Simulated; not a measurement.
F3Ti, doublet, at a GFN2-xTB geometry (such geometries of metal compounds can be far from the true shape).

Here is a job for the program.
Input:
```yaml
crystal:
  periodic: [false, false, false]
  atoms:
    - {symbol: Ti, position_ang: [0.00000000, -0.00000000, -0.00000000]}
    - {symbol: F, position_ang: [-1.44890707, -0.87306393, 0.07165357]}
    - {symbol: F, position_ang: [0.02042256, 1.55241999, -0.67548625]}
    - {symbol: F, position_ang: [1.42848452, -0.67935606, 0.60383267]}
basis:
  gaussian:
    orbitals: STO-3G
hamiltonian:
  xc: hf
magnetization: {spin_polarized: false, initial_magnetization: 1}
```

### Question
What does this run give for the total energy, number of basis functions, <S^2>?

### Answer

| Item | Value |
|---|---|
| total energy | -1134.188652 Ha |
| number of basis functions | 33 |
| <S^2> | 0.750 |
